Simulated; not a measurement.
Ra V, configuration [Kr] 4d10 4f14 5s2 5p5 5d10 6s2 6p5 (not the ground configuration). All-electron calculation, scalar-relativistic Kohn-Sham, PBE, spin-polarised, spherical densities, finite nucleus; open shells are filled with parallel spins first (spin-orbit coupling, left out, can overturn this in heavy ions); Fermi nuclear charge, rms radius 5.7211 fm. Program: a radial shooting solver on a logarithmic mesh with Libxc functionals.

Radial electron density D(r) = 4 pi r^2 rho(r):

r (bohr),D(r) (e/bohr),spin D(r)
0.0007673,12.15,-0.0000135
0.0008861,14.85,-0.0000129
0.001023,18.09,-0.0000100
0.001191,22.18,-0.00000249
0.001376,26.78,0.0000121
0.001589,32.15,0.0000388
0.00185,38.75,0.0000888
0.002136,45.92,0.000170
0.002467,53.98,0.000303
0.002872,63.38,0.000536
0.003317,73.00,0.000892
0.003862,83.61,0.00150
0.00446,93.73,0.00240
0.005151,103.4,0.00379
0.005996,112.5,0.00605
0.006925,119.3,0.00930
0.007997,123.7,0.0141
0.00931,125.4,0.0214
0.01075,124.1,0.0313
0.01242,120.5,0.0447
0.01446,115.5,0.0633
0.0167,111.6,0.0851
0.01928,110.7,0.110
0.02245,115.1,0.137
0.02592,125.1,0.159
0.02994,139.7,0.169
0.03485,156.1,0.162
0.04025,167.5,0.132
0.04648,170.4,0.0828
0.05412,162.7,0.0280
0.0625,149.2,0.000996
0.07276,136.9,0.0309
0.08403,135.2,0.124
0.09704,144.7,0.245
0.113,158.4,0.324
0.1305,161.8,0.280
0.1507,148.1,0.128
0.1754,121.4,-0.00681
0.2026,100.7,0.0575
0.234,96.93,0.335
0.2724,107.2,0.627
0.3145,114.0,0.609
0.3633,105.0,0.279
0.4229,80.65,-0.00999
0.4884,56.47,0.216
0.564,41.16,0.949
0.6566,34.63,1.75
0.7583,31.30,1.98
0.8758,26.29,1.61
1.02,19.43,1.01
1.177,13.82,0.678
1.371,10.07,0.676
1.583,7.892,0.785
1.828,5.993,0.778
2.128,3.902,0.591
2.458,2.143,0.349
2.839,0.9450,0.158
3.305,0.3060,0.0508
3.817,0.07883,0.0128
4.408,0.01461,0.00227
5.131,0.001640,0.000235
5.926,0.0001333,0.0000172

D(r) has 4 maxima, at r = 0.00931, 0.0450, 0.125, 0.315 bohr, and minima at 0.0185, 0.0801, 0.225 bohr, inside which lie 1.85, 10.94, 30.17 electrons.

Cost: the calculation behind this needed 0.38 s of wall time on one thread (processor not recorded).
